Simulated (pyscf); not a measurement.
Optimised with ωB97X-D3(BJ)/def2-SVP in PySCF.

SMILES: O[Si](O)(O)O[C]F
```xyz
10

O     -0.1154    -1.5554     0.8164
Si     0.5945    -0.2382     0.1667
O      2.1466    -0.5229    -0.2495
O     -0.2206     0.3642    -1.1119
O      0.6841     0.9968     1.3959
C     -0.2381     1.4244     2.1798
F     -1.3669     0.7224     1.8754
H     -0.9703    -1.4106     1.2385
H      2.7628    -0.8295     0.4232
H      0.2588     0.9149    -1.7393
```
Charge 0, spin multiplicity 1.

Problem. How much does it cost (ΔH, 298 K, ωB97M-D3(BJ)/def2-TZVP) to split HO–Si(OH)(OH)–O–C:–F (SMILES O[Si](O)(O)O[C]F) [singlet] at its O–Si bond into HO–Si•(OH)–OH + O=C•–F?

Solution. O–Si to HO–Si•(OH)–OH + O=C•–F: 318.8 kJ/mol. The 7 functionals that were run give +250.0 (PBE) to +318.8 kJ/mol (ωB97M-D3(BJ)). The radicals are drawn with the spin at the cut bond; how far it spreads was not checked. Other isomers of HO–Si(OH)(OH)–O–C:–F [singlet], HO–Si•(OH)–OH were not searched in full and may lie lower.
